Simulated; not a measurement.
Task: These are the eigenvalues of the occupied orbitals of an atom or ion with whole-number occupations (hartree). Method: Dirac Kohn-Sham, PBEsol, spin-unpolarised, spherical densities, point nucleus; computed with a radial shooting solver on a logarithmic mesh with Libxc functionals.

1s1/2: -5374.418
2s1/2: -1042.594
2p1/2: -1007.643
2p3/2: -781.0151
3s1/2: -271.9653
3p1/2: -256.2160
3p3/2: -202.7223
3d3/2: -179.0046
3d5/2: -168.8302
4s1/2: -74.13714
4p1/2: -66.88159
4p3/2: -52.28902
4d3/2: -41.14370
4d5/2: -38.57453
4f5/2: -23.88353
4f7/2: -23.16541
5s1/2: -18.45960
5p1/2: -15.45788
5p3/2: -11.62977
5d3/2: -7.31050
5d5/2: -6.74490
6s1/2: -3.95079
6p1/2: -3.02296
6p3/2: -2.36681
5f5/2: -1.96733
5f7/2: -1.87961

Which element is it, and in what charge state? The configuration may be excited. Open shells, if any, fill j = l - 1/2 first.

Result: Z = 101, mendelevium, charge +4: Md4+ in [Rn] 5f11. The list shows which subshells hold electrons but not how many an open one holds; the 1s level, -5374.4 hartree, gives Z - s = 103.7 by -(Z - s)^2/2, which with screening and relativity narrows Z to a few neighbours, and the depths of the outer levels then fix element, charge and occupations together.

Cost: the run behind this took 0.31 s (wall time) on one thread (processor not recorded).
